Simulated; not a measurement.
Coupled-cluster diagnostics for CrS2(OH)2 (CrS2O2H2).

Geometry of the singlet (PBE-D4/def2-SVP):

```xyz
7

Cr    0.165   -0.283    0.050
S    -0.634   -2.113   -0.088
S     2.104   -0.403    0.533
O    -0.718    0.594    1.273
H    -0.187    1.317    1.668
O     0.047    0.556   -1.476
H    -0.777    0.332   -1.959
```

Correlated methods freeze 17 core orbitals; core or outer-core shells of Cr are correlated, in sets that lack core-valence functions.

**Question.** Estimate the CCSD(T) correlation energy, the shares of MP2 and (T), T1 and the reference's ⟨S²⟩ for: charge 0, singlet, own geometry in def2-TZVP; and the rough time on 4 threads of AMD EPYC 9R45 on a shared host.

**Answer.** 
```tsv
state	basis	correlation (eV)	MP2 share (%)	(T) share (%)	T1	⟨S²⟩ (pure)	wall time	remarks
charge 0, singlet, own geometry	def2-TZVP	-43.667	101.7	7.9	0.074	0.00 (0.00)	60 s	flagged by the program, large T1, restricted SCF unstable
```
Customary marks for T1 are 0.02 (closed shells), 0.045 (open shells) and about 0.05 (3d metals). T1 exceeds 0.02 in 1 of 1 rows and 0.045 in 1; the higher it lies, the less the single-reference result can be trusted.
